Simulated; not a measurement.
Ru XXII, configuration [Ne] 3s2 3p5.75 3d5 4f0.25 (fractional occupations, a model configuration).

All-electron calculation, scalar-relativistic Kohn-Sham, MS2 meta-GGA, spin-polarised, spherical densities, finite nucleus; open shells are filled with parallel spins first (spin-orbit coupling, left out, can overturn this in heavy ions); meta-GGA in the generalised Kohn-Sham scheme; Fermi nuclear charge, rms radius 4.4809 fm. Program: a radial shooting solver on a logarithmic mesh with Libxc functionals.

Energy parts (eV):
total: -116597.735
kinetic: 120809.045
electron-nucleus: -263419.151
Hartree: 28971.278
exchange-correlation: -2958.907

Orbitals (lengths in bohr, moments of r in powers of bohr):
| orbital | occ. | eigenvalue (eV) | <r^4> |
|---|---|---|---|
| 1s up | 1 | -22737.26 | 5.903e-06 |
| 1s down | 1 | -22736.44 | 5.904e-06 |
| 2s up | 1 | -3929.318 | 0.001050 |
| 2s down | 1 | -3920.163 | 0.001039 |
| 2p up | 3 | -3597.121 | 0.0007527 |
| 2p down | 3 | -3588.840 | 0.0007436 |
| 3s up | 1 | -1233.419 | 0.03961 |
| 3s down | 1 | -1216.246 | 0.04054 |
| 3p up | 3 | -1123.259 | 0.04002 |
| 3p down | 2.75 | -1104.625 | 0.04122 |
| 3d up | 5 | -960.2846 | 0.03212 |
| 3d down | 0 | -937.8789 | 0.03360 |
| 4f up | 0.25 | -414.2072 | 0.6210 |
| 4f down | 0 | -404.1748 | 0.6690 |

The highest occupied level is 4f up at -414.21 eV. The configuration is held as typed, so some empty levels lie below it. The electron density at the nucleus is 1.125e+05 e/bohr^3 (large components only). The density falls to 0.001 e/bohr^3 at r = 1.43 bohr.

The run behind this took 0.14 s of wall time on one thread (processor not recorded).
